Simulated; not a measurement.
A set of 12 reactions (ligand exchange), with CCSD(T)/CBS values in kJ/mol:

```json
{"reaction": "`[O]=[Mo]([F])(=[S])[Cl]` + NH₃ → `[NH2][Mo](=[O])([F])=[S]` + HCl", "ΔE": "47.1"}
{"reaction": "`O[SiH2]CC[SiH3]` + `[OH][Ge][Cl]` → `[SiH3][O][Ge][Cl]` + `CC[SiH2]O`", "ΔE": "-105.8"}
{"reaction": "`O=COC(F)[SiH3]` + `C=C[Si](O)(O)O` → `C=C[Si](O)(O)O[SiH3]` + `O=COCF`", "ΔE": "-132.6"}
{"reaction": "`CC[CH2][AlH][F]` + `N[SiH3]` → `[F][AlH][NH][SiH3]` + `CCC`", "ΔE": "-120.0"}
{"reaction": "`FC1([SiH3])COC1` + `N=C(O)F` → `O/C(F)=N/[SiH3]` + `FC1COC1`", "ΔE": "-68.5"}
{"reaction": "`C[SiH](F)N[SiH2]F` + `O[SiH2]O` → `C[SiH](F)O[SiH2]O` + `N[SiH2]F`", "ΔE": "-56.2"}
{"reaction": "`B[SiH2][SiH2]O` + `O[SiH3]` → `O[SiH2][SiH2]O[SiH3]` + BH₃", "ΔE": "-105.2"}
{"reaction": "`SC[SiH2][SbH2]` + `CCN` → `CC[NH][SbH2]` + `[SiH3]CS`", "ΔE": "54.8"}
{"reaction": "`C[SiH](F)N[SiH2]F` + H–F → `F[SiH2]N[SiH](F)F` + CH₄", "ΔE": "-151.0"}
{"reaction": "`FBOC[SiH3]` + `BC[SiH2]S` → `BC[SiH2]S[SiH3]` + `COBF`", "ΔE": "-80.7"}
{"reaction": "`C[Si]O` + H₂S → `O[Si]S` + CH₄", "ΔE": "-111.2"}
{"reaction": "`N[SiH2][TeH]` + `N[SiH](O)Cl` → `N[SiH2]O[SiH](N)Cl` + H₂Te", "ΔE": "-59.6"}
```

Isolated molecules relaxed with PBE0-D4/def2-TZVP; ΔE leaves out vibrations. CCSD(T)/CBS adds triple-zeta CCSD(T) − MP2 to the extrapolated MP2 energy (def2 sets, frozen cores). Small cases extrapolate CCSD(T) itself. Functionals use def2-TZVPP. def2 core potentials past Kr. For Ge, Mo, Sb, Te outer-core shells are correlated without core-valence functions, which leaves a few kJ/mol of doubt a bond. Scalar relativity is left out up to krypton. Each species was taken in one conformer, which may not be the lowest.

Give the mean, mean absolute and largest difference (level minus CCSD(T)/CBS, kJ/mol) for: PBE-D4, r2SCAN-D4, B2PLYP, PBE, r2SCAN, PBE0, HF/def2-TZVPP, MP2/def2-TZVPP, SCS-MP2/def2-TZVPP, CCSD(T)/def2-TZVPP, HF/def2-QZVPP, MP2/def2-QZVPP, HF/CBS(def2), MP2/CBS(def2). (Best estimate.)

The calculation gave: 
| level | mean | mean absolute | largest |
| --- | --- | --- | --- |
| PBE-D4 | 8.9 | 10.5 | 26.8 |
| r2SCAN-D4 | 0.7 | 3.7 | 11.0 |
| B2PLYP | -2.1 | 4.1 | -9.6 |
| PBE | 9.8 | 11.0 | 32.2 |
| r2SCAN | 1.0 | 4.0 | 12.7 |
| PBE0 | 6.0 | 7.2 | 21.2 |
| HF/def2-TZVPP | -12.9 | 15.5 | -26.0 |
| MP2/def2-TZVPP | -1.5 | 4.1 | 14.8 |
| SCS-MP2/def2-TZVPP | -4.1 | 6.1 | -11.4 |
| CCSD(T)/def2-TZVPP | -0.9 | 2.3 | -7.1 |
| HF/def2-QZVPP | -13.8 | 16.7 | -27.6 |
| MP2/def2-QZVPP | -1.2 | 4.7 | 17.5 |
| HF/CBS(def2) | -14.0 | 16.8 | -27.8 |
| MP2/CBS(def2) | -0.5 | 4.9 | 18.5 |

The largest T1 diagnostic in the set is 0.025, for `[NH2][Mo](=[O])([F])=[S]` (customary mark 0.02).

CCSD(T)/CBS is a level of theory with its own doubt, and the functionals carry their triple-zeta basis error, so these figures describe this set and don't rank the functionals.

Wall-clock times of runs on species here (2 to 15 atoms): PBE-D4/def2-TZVPP single point (46 runs), 0.2 to 8.5 s each on 2 to 4 threads, plus one NVIDIA H100 GPU for 6 of the runs; r2SCAN-D4/def2-TZVPP single point (46 runs), 0.45 to 8.5 s each on 2 to 4 threads, plus one NVIDIA H100 GPU for 6 of the runs; PBE0-D4/def2-TZVP relaxation (46 runs), 0.6 s to 3.7 min each on 2 to 4 threads, plus one NVIDIA H100 GPU for 7 of the runs; PBE0-D4/def2-TZVP vibrational analysis (34 runs), 1.2 s to 4 min each on 2 to 4 threads, plus one NVIDIA H100 GPU for 2 of the runs. They ran on various AMD EPYC, Arm Neoverse and Intel Xeon processors (where recorded). Some hosts and some GPUs were shared, so the times are rough. The program was a development build.
